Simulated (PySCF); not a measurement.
# Steps of a relaxation of [Nd(amd)]2+

[Nd(amd)]2+ (singlet in the valence; each metal's 4f electrons, 3 of them, lie in its core potential, out of spins and levels). PySCF 2.14.0, RKS TPSS, Nd lcecp-1-SVP with ECP49, N def2-SVP, C def2-SVP, H def2-SVP; non-relativistic Hamiltonian with scalar-relativistic core potentials where named; density fitting; no spin-orbit coupling. Origin of the start: template. Columns: position (Å) and force (eV/Å). Energies are counted from the last step; some of the 9 steps are shown. Forces carry noise of the integration grid, about 0.01 to 0.03 eV/Å.

Run from Python with OMP_NUM_THREADS=2. Where DIIS fails, smearing, a level shift and second-order steps follow.
It took 41 s on 2 threads of Arm Neoverse V1, with other jobs on the host, from the converged density of the start.

```xyz
7
step 0  E = 1.083 eV
Nd    0.0000    0.0000   -0.5990     0.00    0.00    4.20
N     1.1350    0.0000    1.7207    -0.89    0.00   -2.83
N    -1.1350    0.0000    1.7207     0.89    0.00   -2.83
C     0.0000    0.0000    2.4007     0.00    0.00    0.92
H     0.0000    0.0000    3.5007     0.00    0.00    0.22
H     2.0200    0.0000    2.2207     0.42    0.00    0.16
H    -2.0200    0.0000    2.2207    -0.42    0.00    0.16
```

```xyz
7
step 3  E = 0.024 eV
Nd    0.0000    0.0000   -0.3136     0.00    0.00    0.76
N     1.1259    0.0000    1.6512    -0.06    0.00    0.14
N    -1.1259    0.0000    1.6512     0.06    0.00    0.14
C     0.0000    0.0000    2.4021     0.00    0.00   -0.68
H     0.0000    0.0000    3.5104     0.00    0.00   -0.12
H     2.0356    0.0000    2.1419    -0.15    0.00   -0.13
H    -2.0356    0.0000    2.1419     0.15    0.00   -0.13
```

```xyz
7
step 5  E = 0.000 eV
Nd    0.0000    0.0000   -0.2725     0.00    0.00   -0.02
N     1.1307    0.0000    1.6510     0.04    0.00   -0.01
N    -1.1307    0.0000    1.6510    -0.04    0.00   -0.01
C     0.0000    0.0000    2.3836     0.00    0.00   -0.01
H     0.0000    0.0000    3.4891     0.00    0.00   -0.01
H     2.0347    0.0000    2.1415    -0.01    0.00    0.03
H    -2.0347    0.0000    2.1415     0.01    0.00    0.03
```

**Question.** Where does the relaxation end?

**Answer.** It converges at step 8 in C2v:
```xyz
7
step 8  E = 0
Nd    0.0000    0.0000   -0.2737
N     1.1327    0.0000    1.6495
N    -1.1327    0.0000    1.6495
C     0.0000    0.0000    2.3797
H     0.0000    0.0000    3.4851
H     2.0327    0.0000    2.1476
H    -2.0327    0.0000    2.1476
```

**Question.** How did the contacts change?

**Answer.** 
```tsv
contact	start (Å)	end (Å)
Nd1–N2 (amd)	2.582	2.232
```


No frequency check is given that shows the relaxed geometry to be a minimum. An lcecp potential fixes the number of 4f electrons, so in runs with it no electron can move into or out of that shell.
